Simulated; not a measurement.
Pt XLIX, configuration [Ar] 3d9 4s2 4p1 (not the ground configuration).

Calculated with a radial shooting solver on a logarithmic mesh with Libxc functionals: scalar-relativistic Kohn-Sham, PBE, spin-polarised, spherical densities, point nucleus; open shells are filled with parallel spins first (spin-orbit coupling, left out, can overturn this in heavy ions).

Energy parts (Ry):
| part | energy |
|---|---|
| total | -33363.7164 |
| kinetic | 37592.6651 |
| electron-nucleus | -76524.7320 |
| Hartree | 6076.5926 |
| exchange-correlation | -508.2420 |

Orbitals (lengths in bohr, moments of r in powers of bohr; <r^-3> diverges for s and p1/2; r(90%) holds 90 % of the orbital's charge):
\begin{tabular}{lrrrrrr}
orbital & occ. & eigenvalue (Ry) & <r^2> & r(90%) & <r^-3> & <r^4> \\ \hline
1s up & 1 & -5957.733 & 0.0004058 & 0.0313 & - & 4.511e-07 \\
1s down & 1 & -5957.643 & 0.0004058 & 0.0313 & - & 4.511e-07 \\
2s up & 1 & -1202.556 & 0.006171 & 0.112 & - & 0.00006578 \\
2s down & 1 & -1202.192 & 0.006169 & 0.112 & - & 0.00006573 \\
2p up & 3 & -1067.828 & 0.005171 & 0.106 & 24350 & 0.00005286 \\
2p down & 3 & -1067.499 & 0.005169 & 0.106 & 24360 & 0.00005282 \\
3s up & 1 & -416.5161 & 0.03827 & 0.268 & - & 0.002176 \\
3s down & 1 & -416.0731 & 0.03828 & 0.268 & - & 0.002177 \\
3p up & 3 & -377.0230 & 0.03874 & 0.272 & 5861 & 0.002311 \\
3p down & 3 & -376.5692 & 0.03875 & 0.272 & 5855 & 0.002311 \\
3d up & 5 & -336.4750 & 0.03144 & 0.253 & 739.7 & 0.001684 \\
3d down & 4 & -335.9430 & 0.03146 & 0.253 & 739.3 & 0.001685 \\
4s up & 1 & -203.6947 & 0.1471 & 0.511 & - & 0.02987 \\
4s down & 1 & -203.1124 & 0.1472 & 0.511 & - & 0.02994 \\
4p up & 1 & -188.6161 & 0.1557 & 0.528 & 2027 & 0.03388 \\
4p down & 0 & -188.0387 & 0.1559 & 0.529 & 2025 & 0.03399 \\
\end{tabular}

The highest occupied level is 4p up at -2566.3 eV. Spin moment in Bohr magnetons: 2. The density falls to 0.001 e/bohr^3 at r = 0.89 bohr.

Run time: the calculation behind this took 0.25 s (wall time) on one thread (processor not recorded).
